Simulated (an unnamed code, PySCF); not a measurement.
H₅InO₄ (SMILES O.[OH][In]([OH])[OH]), singlet, geometry from GFN2-xTB (such geometries of metal compounds can be far from the true shape) (all electrons, no relativity), with bond 7-6 at 2.4 times its length. Base run: CASSCF(6,6)/STO-3G run with PySCF.

Here is a job for PySCF.
```python
from pyscf import gto, scf, mcscf
import numpy

mol = gto.Mole()
mol.atom = '''
    In    0.14111914   -0.09339987   -0.09521127
    O     1.01104299    1.63693301   -0.25195585
    H     1.95911494    1.52513465   -0.24190365
    O     1.24053138   -1.58938630    0.47685754
    H     0.69516766   -2.33772578    0.71137381
    O    -1.51228324   -0.50128886   -1.06563549
    H    -1.18548515   -1.79354911   -2.92750468
    O    -1.36543355    0.93228420    1.35437956
    H    -2.10656782    0.76496263    0.75708544
    H    -1.07729584    1.83561626    1.17104480
'''
mol.basis = 'sto-3g'
mol.verbose = 4
mol.build()

mf = scf.RHF(mol)
mf.kernel()
mc = mcscf.CASSCF(mf, 6, 6)
mc.fix_spin_(ss=0.0)
mc.kernel()
occ = numpy.linalg.eigvalsh(mc.fcisolver.make_rdm1(mc.ci, mc.ncas, mc.nelecas))[::-1]
ss = mc.fcisolver.spin_square(mc.ci, mc.ncas, mc.nelecas)[0]
print('natural occupations', occ.round(4), ' <S^2>', round(ss, 4))
```

Programs used: unnamed code, PySCF; a row that names a program was run with it.

The base run was repeated with changes; each row names its change, and settings that it needs were set with it.

| change | ΔE vs base (mEh) | natural occupations | <S^2> of the state | outcome |
|---|---|---|---|---|
| base | 0.000 | 1.97 1.97 1.21 0.79 0.03 0.03 | 0.00 | converged |
| conv_tol = 1e-5 | 0.000 | 1.97 1.97 1.21 0.79 0.03 0.03 | 0.00 | converged |
| start = MP2 natural orbitals | 11.420 | 1.98 1.96 1.24 0.76 0.04 0.02 | 0.00 | converged |
| active space = 8 electrons, 9 orbitals | ? | ? | 0.00 | converged |
| state_average = 2 states | ? | - | - | converged |
| solver = newton | 0.000 | 1.97 1.97 1.21 0.79 0.03 0.03 | 0.00 | converged |
| code = unnamed | 0.014 | - | - | converged |
| active space = 8 electrons, 7 orbitals | ? | ? | 0.00 | converged |
| active space = 6 electrons, 5 orbitals | - | - | - | not converged |
| fix_spin_ = off | 0.000 | 1.97 1.97 1.21 0.79 0.03 0.03 | 0.00 | converged |
| active space = 8 electrons, 8 orbitals | -17.471 | 1.98 1.97 1.96 1.23 0.77 0.04 0.03 0.02 | 0.00 | converged |

Task: Some entries are withheld; supply them.

Result: 
- active space = 8 electrons, 9 orbitals, ΔE vs base (mEh): -14.426
- active space = 8 electrons, 9 orbitals, natural occupations: 1.98 1.97 1.97 1.21 0.79 0.04 0.03 0.02 0.00
- state_average = 2 states, ΔE vs base (mEh): 18.828
- active space = 8 electrons, 7 orbitals, ΔE vs base (mEh): -1.866
- active space = 8 electrons, 7 orbitals, natural occupations: 2.00 1.97 1.97 1.21 0.79 0.03 0.03

Active orbitals are taken around the Fermi level unless the row says otherwise; CASSCF can end in different local minima, and two programs can end on different orbitals. The run with 8 electrons in 9 orbitals ended in such a higher local minimum: it lies above the run with 8 electrons in 8 orbitals, whereas at its lowest minimum the larger space cannot lie higher. State-averaged rows give the lowest state.
